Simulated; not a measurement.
Species: the osmium ion Os2+. Configuration: [Xe] 4f14 5d6 (the NIST ground configuration).

Calculated with a radial shooting solver on a logarithmic mesh with Libxc functionals: scalar-relativistic Kohn-Sham, exchange-only B88, spin-polarised, spherical densities, finite nucleus; open shells are filled with parallel spins first (spin-orbit coupling, left out, can overturn this in heavy ions); Fermi nuclear charge, rms radius 5.4126 fm.

Energy parts (eV):
part                   energy
total              -469309.19
kinetic             520075.93
electron-nucleus  -1161867.13
Hartree             181589.27
exchange             -9107.25

Orbitals (lengths in bohr, moments of r in powers of bohr):
| orbital | occ. | eigenvalue (eV) | <r> |
|---|---|---|---|
| 1s down | 1 | -73869.39 | 0.01774 |
| 1s up | 1 | -73869.38 | 0.01774 |
| 2s up | 1 | -12879.15 | 0.07491 |
| 2s down | 1 | -12878.93 | 0.07490 |
| 2p up | 3 | -11220.18 | 0.06727 |
| 2p down | 3 | -11220.00 | 0.06727 |
| 3s up | 1 | -3009.056 | 0.1939 |
| 3s down | 1 | -3008.986 | 0.1939 |
| 3p up | 3 | -2521.732 | 0.1945 |
| 3p down | 3 | -2521.652 | 0.1945 |
| 3d up | 5 | -1976.348 | 0.1762 |
| 3d down | 5 | -1976.197 | 0.1762 |
| 4s up | 1 | -647.2441 | 0.4319 |
| 4s down | 1 | -647.0304 | 0.4319 |
| 4p up | 3 | -487.3360 | 0.4594 |
| 4p down | 3 | -487.1345 | 0.4594 |
| 4d up | 5 | -288.5934 | 0.4891 |
| 4d down | 5 | -288.3527 | 0.4889 |
| 5s up | 1 | -108.2594 | 1.009 |
| 5s down | 1 | -106.2497 | 1.002 |
| 5p up | 3 | -67.8826 | 1.173 |
| 4f up | 7 | -67.8605 | 0.5583 |
| 4f down | 7 | -67.4221 | 0.5550 |
| 5p down | 3 | -65.2669 | 1.163 |
| 5d up | 5 | -23.1487 | 1.703 |
| 6s up | 0 | -21.0234 | 2.609 |
| 5d down | 1 | -19.9464 | 1.728 |
| 6s down | 0 | -18.6093 | 2.724 |
| 6p up | 0 | -13.7974 | 3.292 |
| 6p down | 0 | -12.2180 | 3.517 |

The highest occupied level is 5d down at -19.946 eV. The configuration is held as typed, so some empty levels lie below it. Spin moment in Bohr magnetons: 4. Summed over all electrons, <r^2> = 42.79 bohr^2, which gives a Langevin (diamagnetic) susceptibility term of -33.9 x 10^-6 cm^3/mol. The electron density at the nucleus is 1.79e+06 e/bohr^3 (large components only). For comparison, the ionisation energy in NIST's Atomic Spectra Database is 25 eV (theoretical). In exact Kohn-Sham theory the highest level is minus the ionisation energy, but local and semilocal functionals leave it too shallow, through self-interaction and a potential that decays too fast; potentials with the right tail come closer. The spin density at the nucleus is -22.50 e/bohr^3 (1s -0.13, 2s -1.77, 3s 0.15, 4s 1.84, 5s -22.59).

Time and hardware: the run behind this took 0.21 s (wall time) on one thread (processor not recorded).
